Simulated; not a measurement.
**Nudged elastic band run: BrFH$_{6}$OSi$_{2}$**

Input:

```yaml
crystal:
  periodic: [false, false, false]
  atoms:
    - { symbol: Si, position_ang: [-0.271754, 0.31659, -0.069341] }
    - { symbol: O, position_ang: [-0.296852, -0.292918, 1.487562] }
    - { symbol: Si, position_ang: [-1.35422, -0.51061, 2.796326] }
    - { symbol: H, position_ang: [-2.338285, -1.598094, 2.472607] }
    - { symbol: H, position_ang: [-0.516857, -0.882744, 3.979233] }
    - { symbol: H, position_ang: [-2.090823, 0.776785, 3.046922] }
    - { symbol: F, position_ang: [1.218265, -0.012728, -0.641585] }
    - { symbol: H, position_ang: [-0.454995, 1.80299, -0.041003] }
    - { symbol: H, position_ang: [-1.275649, -0.392877, -0.925536] }
    - { symbol: Br, position_ang: [1.945295, -2.709446, 2.227851] }
    - { symbol: H, position_ang: [1.188275, -1.562451, 1.765764] }
basis:
  gaussian: { orbitals: def2-SVP }
hamiltonian:
  xc: pbe
  dispersion: d4
neb:
  order_check: false
  images: 7
  f_tol: 0.05
  max_iterations: 60
  final_atoms:
    - { symbol: Si, position_ang: [0.37045079, -0.18109096, -0.32019708] }
    - { symbol: O, position_ang: [-0.0247396, -0.00728469, 2.46545341] }
    - { symbol: Si, position_ang: [-1.50249259, -0.58960077, 3.06102771] }
    - { symbol: H, position_ang: [-1.89948832, -1.88272913, 2.39544316] }
    - { symbol: H, position_ang: [-1.43365593, -0.8122307, 4.54924257] }
    - { symbol: H, position_ang: [-2.50496562, 0.47969846, 2.74656896] }
    - { symbol: F, position_ang: [0.56367889, -0.19686256, -1.94540656] }
    - { symbol: H, position_ang: [0.95954823, 1.09388185, 0.17708535] }
    - { symbol: H, position_ang: [-1.08081274, -0.42346806, -0.06794236] }
    - { symbol: Br, position_ang: [1.57491936, -1.92823827, 0.44758975] }
    - { symbol: H, position_ang: [0.72995753, -0.61757816, 2.58993509] }
  initial_path:
    images:
      - { positions_ang: [[-0.271754, 0.31659, -0.069341], [-0.296852, -0.292918, 1.487562], [-1.35422, -0.51061, 2.796326], [-2.338285, -1.598094, 2.472607], [-0.516857, -0.882744, 3.979233], [-2.090823, 0.776785, 3.046922], [1.218265, -0.012728, -0.641585], [-0.454995, 1.80299, -0.041003], [-1.275649, -0.392877, -0.925536], [1.945295, -2.709446, 2.227851], [1.188275, -1.562451, 1.765764]] }
      - { positions_ang: [[-0.19822123, 0.24706438, -0.04730266], [-0.22130756, -0.22653567, 1.62758939], [-1.34719028, -0.49185763, 2.84408677], [-2.31925909, -1.50434207, 2.40203111], [-0.60971206, -0.96704732, 4.01900977], [-2.06476746, 0.77784556, 3.14800725], [1.29514987, -0.00402294, -0.60590934], [-0.49991557, 1.6672774, -0.13913141], [-1.12859058, -0.57485964, -0.82196905], [1.79184587, -2.55351377, 1.86696462], [1.05436809, -1.43551131, 1.80542355]] }
      - { positions_ang: [[-0.12468847, 0.17753876, -0.02526432], [-0.14576312, -0.16015333, 1.76761677], [-1.34016056, -0.47310526, 2.89184755], [-2.30023319, -1.41059013, 2.33145523], [-0.70256711, -1.05135064, 4.05878654], [-2.03871192, 0.77890612, 3.2490925], [1.37203474, 0.00468212, -0.57023367], [-0.54483613, 1.53156479, -0.23725982], [-0.98153216, -0.75684227, -0.7184021], [1.63839673, -2.39758155, 1.50607824], [0.92046118, -1.30857161, 1.8450831]] }
      - { positions_ang: [[-0.0511557, 0.10801314, -0.00322598], [-0.07021867, -0.093771, 1.90764416], [-1.33313084, -0.45435289, 2.93960832], [-2.28120728, -1.3168382, 2.26087934], [-0.79542217, -1.13565395, 4.0985633], [-2.01265638, 0.77996668, 3.35017775], [1.44891961, 0.01338718, -0.53455801], [-0.5897567, 1.39585219, -0.33538823], [-0.83447374, -0.93882491, -0.61483515], [1.4849476, -2.24164932, 1.14519186], [0.78655426, -1.18163192, 1.88474264]] }
      - { positions_ang: [[0.02237707, 0.03848752, 0.01881236], [0.00532577, -0.02738866, 2.04767154], [-1.32610111, -0.43560052, 2.98736909], [-2.26218138, -1.22308626, 2.19030345], [-0.88827723, -1.21995727, 4.13834007], [-1.98660083, 0.78102724, 3.451263], [1.52580448, 0.02209225, -0.49888235], [-0.63467726, 1.26013958, -0.43351664], [-0.68741532, -1.12080755, -0.5112682], [1.33149847, -2.0857171, 0.78430548], [0.65264735, -1.05469222, 1.92440219]] }
      - { positions_ang: [[0.1093955, -0.0164071, -0.06594], [-0.00219058, -0.02236267, 2.15211701], [-1.37019898, -0.47410058, 3.00578375], [-2.17150811, -1.38799698, 2.24158838], [-1.0246219, -1.11802563, 4.2410657], [-2.11619203, 0.70569504, 3.27508949], [1.28527309, -0.03264646, -0.8605134], [-0.23612089, 1.21857515, -0.28086615], [-0.78576468, -0.94647268, -0.40043674], [1.39235369, -2.04634739, 0.70012654], [0.6719749, -0.94541371, 2.09078542]] }
      - { positions_ang: [[0.19641393, -0.07130172, -0.15069236], [-0.00970692, -0.01733668, 2.25656248], [-1.41429685, -0.51260064, 3.0241984], [-2.08083485, -1.55290769, 2.29287331], [-1.16096658, -1.01609399, 4.34379132], [-2.24578323, 0.63036285, 3.09891598], [1.04474169, -0.08738516, -1.22214446], [0.16243549, 1.17701071, -0.12821565], [-0.88411403, -0.77213781, -0.28960528], [1.45320891, -2.00697768, 0.61594761], [0.69130244, -0.83613519, 2.25716864]] }
      - { positions_ang: [[0.28343236, -0.12619634, -0.23544472], [-0.01722326, -0.01231068, 2.36100794], [-1.45839472, -0.55110071, 3.04261306], [-1.99016158, -1.71781841, 2.34415823], [-1.29731125, -0.91416234, 4.44651695], [-2.37537443, 0.55503065, 2.92274247], [0.80421029, -0.14212386, -1.58377551], [0.56099186, 1.13544628, 0.02443485], [-0.98246339, -0.59780293, -0.17877382], [1.51406413, -1.96760798, 0.53176868], [0.71062999, -0.72685668, 2.42355187]] }
      - { positions_ang: [[0.37045079, -0.18109096, -0.32019708], [-0.0247396, -0.00728469, 2.46545341], [-1.50249259, -0.58960077, 3.06102771], [-1.89948832, -1.88272913, 2.39544316], [-1.43365593, -0.8122307, 4.54924257], [-2.50496562, 0.47969846, 2.74656896], [0.56367889, -0.19686256, -1.94540656], [0.95954823, 1.09388185, 0.17708535], [-1.08081274, -0.42346806, -0.06794236], [1.57491936, -1.92823827, 0.44758975], [0.72995753, -0.61757816, 2.58993509]] }
```

Command:

```bash
$ dft run input.yaml --threads 4 --pin off --max-ram 5120MiB --backend cpu --events-out ev --progress --plain --runs-dir out
```

Output, in part (warnings, iteration lines, the closing report on the highest movable image, with atoms numbered from 0):

```
NEB end point (image 0): max|allowed force component| = 2.445e-2 eV/Å (the criterion of neb.relax_end_points is 1.000e-2)
NEB end point (image 8): max|allowed force component| = 2.476e-2 eV/Å (the criterion of neb.relax_end_points is 1.000e-2)
NEB iter   1: max|band force component| = 1.511e1 eV/Å  barrier→ = 4.6713 eV  barrier← = 4.5517 eV  Δτ_max = 0.2000 Å  (245 SCF iters)
NEB iter   2: max|band force component| = 6.694e0 eV/Å  barrier→ = 1.9184 eV  barrier← = 1.7988 eV  Δτ_max = 0.2000 Å  (225 SCF iters)
NEB iter   3: max|band force component| = 2.998e0 eV/Å  barrier→ = 1.1244 eV  barrier← = 1.0048 eV  Δτ_max = 0.1977 Å  (217 SCF iters)
NEB iter   4: max|band force component| = 8.958e-1 eV/Å  barrier→ = 0.9823 eV  barrier← = 0.8628 eV  Δτ_max = 0.2000 Å  (228 SCF iters)
NEB iter   5: max|band force component| = 1.040e0 eV/Å  barrier→ = 1.0797 eV  barrier← = 0.9601 eV  Δτ_max = 0.0983 Å  (220 SCF iters)
NEB iter   6: max|band force component| = 7.243e-1 eV/Å  barrier→ = 1.0260 eV  barrier← = 0.9065 eV  Δτ_max = 0.1000 Å  (205 SCF iters)
NEB iter   7: max|band force component| = 6.179e-1 eV/Å  barrier→ = 0.9761 eV  barrier← = 0.8565 eV  Δτ_max = 0.1003 Å  (203 SCF iters)
NEB iter   8: max|band force component| = 4.883e-1 eV/Å  barrier→ = 0.9210 eV  barrier← = 0.8015 eV  CI = image 4  Δτ_max = 0.1009 Å  (203 SCF iters)
NEB iter   9: max|band force component| = 4.128e-1 eV/Å  barrier→ = 0.9563 eV  barrier← = 0.8368 eV  CI = image 4  Δτ_max = 0.2000 Å  (201 SCF iters)
NEB iter  10: max|band force component| = 2.822e-1 eV/Å  barrier→ = 0.9158 eV  barrier← = 0.7962 eV  CI = image 4  Δτ_max = 0.1977 Å  (207 SCF iters)
NEB iter  11: max|band force component| = 6.244e-1 eV/Å  barrier→ = 0.8836 eV  barrier← = 0.7640 eV  CI = image 4  Δτ_max = 0.1006 Å  (215 SCF iters)
NEB iter  12: max|band force component| = 3.734e-1 eV/Å  barrier→ = 0.8624 eV  barrier← = 0.7428 eV  CI = image 4  Δτ_max = 0.1009 Å  (204 SCF iters)
NEB iter  13: max|band force component| = 3.920e-1 eV/Å  barrier→ = 0.8428 eV  barrier← = 0.7232 eV  CI = image 4  Δτ_max = 0.0503 Å  (202 SCF iters)
NEB iter  14: max|band force component| = 2.241e-1 eV/Å  barrier→ = 0.8334 eV  barrier← = 0.7138 eV  CI = image 4  Δτ_max = 0.0502 Å  (201 SCF iters)
NEB iter  15: max|band force component| = 1.322e-1 eV/Å  barrier→ = 0.8253 eV  barrier← = 0.7058 eV  CI = image 4  Δτ_max = 0.0502 Å  (201 SCF iters)
NEB iter  16: max|band force component| = 1.619e-1 eV/Å  barrier→ = 0.8179 eV  barrier← = 0.6983 eV  CI = image 4  Δτ_max = 0.0250 Å  (202 SCF iters)
NEB iter  17: max|band force component| = 1.192e-1 eV/Å  barrier→ = 0.8149 eV  barrier← = 0.6953 eV  CI = image 4  Δτ_max = 0.0251 Å  (207 SCF iters)
NEB iter  18: max|band force component| = 7.728e-2 eV/Å  barrier→ = 0.8122 eV  barrier← = 0.6926 eV  CI = image 4  Δτ_max = 0.0502 Å  (209 SCF iters)
NEB iter  19: max|band force component| = 1.067e-1 eV/Å  barrier→ = 0.8075 eV  barrier← = 0.6879 eV  CI = image 4  Δτ_max = 0.0502 Å  (203 SCF iters)
NEB iter  20: max|band force component| = 9.333e-2 eV/Å  barrier→ = 0.8033 eV  barrier← = 0.6837 eV  CI = image 4  Δτ_max = 0.0503 Å  (202 SCF iters)
NEB iter  21: max|band force component| = 1.169e-1 eV/Å  barrier→ = 0.7997 eV  barrier← = 0.6801 eV  CI = image 4  Δτ_max = 0.0501 Å  (202 SCF iters)
NEB iter  22: max|band force component| = 1.187e-1 eV/Å  barrier→ = 0.7961 eV  barrier← = 0.6765 eV  CI = image 4  Δτ_max = 0.0501 Å  (202 SCF iters)
NEB iter  23: max|band force component| = 1.042e-1 eV/Å  barrier→ = 0.7933 eV  barrier← = 0.6737 eV  CI = image 4  Δτ_max = 0.0500 Å  (202 SCF iters)
NEB iter  24: max|band force component| = 1.134e-1 eV/Å  barrier→ = 0.7909 eV  barrier← = 0.6713 eV  CI = image 4  Δτ_max = 0.0500 Å  (198 SCF iters)
NEB iter  25: max|band force component| = 9.813e-2 eV/Å  barrier→ = 0.7884 eV  barrier← = 0.6688 eV  CI = image 4  Δτ_max = 0.0500 Å  (201 SCF iters)
NEB iter  26: max|band force component| = 1.010e-1 eV/Å  barrier→ = 0.7862 eV  barrier← = 0.6667 eV  CI = image 4  Δτ_max = 0.0501 Å  (201 SCF iters)
NEB iter  27: max|band force component| = 1.159e-1 eV/Å  barrier→ = 0.7844 eV  barrier← = 0.6649 eV  CI = image 4  Δτ_max = 0.0500 Å  (200 SCF iters)
NEB iter  28: max|band force component| = 1.047e-1 eV/Å  barrier→ = 0.7830 eV  barrier← = 0.6634 eV  CI = image 4  Δτ_max = 0.0502 Å  (203 SCF iters)
NEB iter  29: max|band force component| = 8.373e-2 eV/Å  barrier→ = 0.7811 eV  barrier← = 0.6616 eV  CI = image 4  Δτ_max = 0.0504 Å  (203 SCF iters)
NEB iter  30: max|band force component| = 1.365e-1 eV/Å  barrier→ = 0.7795 eV  barrier← = 0.6600 eV  CI = image 4  Δτ_max = 0.0250 Å  (201 SCF iters)
NEB iter  31: max|band force component| = 1.022e-1 eV/Å  barrier→ = 0.7787 eV  barrier← = 0.6592 eV  CI = image 4  Δτ_max = 0.0250 Å  (208 SCF iters)
NEB iter  32: max|band force component| = 1.063e-1 eV/Å  barrier→ = 0.7781 eV  barrier← = 0.6586 eV  CI = image 4  Δτ_max = 0.0250 Å  (207 SCF iters)
NEB iter  33: max|band force component| = 8.243e-2 eV/Å  barrier→ = 0.7776 eV  barrier← = 0.6580 eV  CI = image 4  Δτ_max = 0.0501 Å  (207 SCF iters)
NEB iter  34: max|band force component| = 7.659e-2 eV/Å  barrier→ = 0.7769 eV  barrier← = 0.6574 eV  CI = image 4  Δτ_max = 0.1003 Å  (203 SCF iters)
NEB iter  35: max|band force component| = 1.011e-1 eV/Å  barrier→ = 0.7766 eV  barrier← = 0.6571 eV  CI = image 4  Δτ_max = 0.0500 Å  (201 SCF iters)
NEB iter  36: max|band force component| = 1.009e-1 eV/Å  barrier→ = 0.7765 eV  barrier← = 0.6569 eV  CI = image 4  Δτ_max = 0.0250 Å  (201 SCF iters)
NEB iter  37: max|band force component| = 5.627e-2 eV/Å  barrier→ = 0.7765 eV  barrier← = 0.6569 eV  CI = image 4  Δτ_max = 0.0250 Å  (207 SCF iters)
NEB iter  38: max|band force component| = 4.401e-2 eV/Å  barrier→ = 0.7764 eV  barrier← = 0.6569 eV  CI = image 4  Δτ_max = 0.0000 Å  (395 SCF iters)
Total energy: -90625.09642833 eV, -3330.4108658446 hartree
Atom 0 at     0.045045    -0.338738     0.035544 Å, force     0.001693     0.004286     0.008725 eV/Å
Atom 1 at    -0.230942    -0.894955     1.810688 Å, force    -0.028765     0.011656     0.001361 eV/Å
Atom 2 at    -1.372162    -0.262752     2.979529 Å, force     0.005645    -0.002359    -0.004886 eV/Å
Atom 3 at    -2.746485    -0.589263     2.493779 Å, force    -0.000464    -0.000193     0.000491 eV/Å
Atom 4 at    -1.029530    -0.996448     4.237212 Å, force    -0.000565     0.000388     0.000618 eV/Å
Atom 5 at    -1.151527     1.209520     3.108106 Å, force    -0.000180     0.000032     0.000132 eV/Å
Atom 6 at     1.063319     0.881238    -0.364486 Å, force    -0.000563     0.002518    -0.005095 eV/Å
Atom 7 at    -1.211644     0.501778     0.221925 Å, force     0.000174     0.000790    -0.004151 eV/Å
Atom 8 at    -0.322664    -1.339299    -1.009765 Å, force     0.000708    -0.000916    -0.000354 eV/Å
Atom 9 at     2.090637    -1.771814     0.611757 Å, force     0.001861    -0.002136    -0.003112 eV/Å
Atom 10 at     0.618353    -1.464771     1.974510 Å, force     0.020456    -0.014065     0.006270 eV/Å
Dipole moment:    -0.827304     0.037599     0.731713 e Å
```

The run converged. A structure lower than the first end lies on the path between it and the top, so the climb from that side starts below the end, which may itself be a saddle point or a shallow side well. A vibrational analysis at the climbing image gives one clearly imaginary mode, 86i cm⁻¹: a first-order saddle point. The orbitals stay closed-shell, which can raise the energy where a bond breaks towards radicals; this wasn't checked here.

Final band (atoms are numbered from 1 in the order of the input):

```csv
image,path coordinate (Å),energy (kcal/mol),Si1–O2 (Å),Br10–H11 (Å),Si1–Br10 (Å)
0,0.00,0.0,1.67,1.45,4.40
1,1.76,-0.5,1.67,1.45,4.39
2,3.52,-1.1,1.68,1.46,4.14
3,5.28,-0.6,1.68,1.46,3.90
4,7.03,17.9,1.88,2.03,2.56
5,8.96,4.2,2.72,2.45,2.27
6,10.90,3.3,2.76,2.75,2.25
7,12.83,3.3,2.79,2.71,2.25
8,14.76,2.8,2.82,2.65,2.26
```

Run time: 6.4 min on 4 threads of Arm Neoverse V1, with other jobs on the host, peak memory 0.18 GiB.
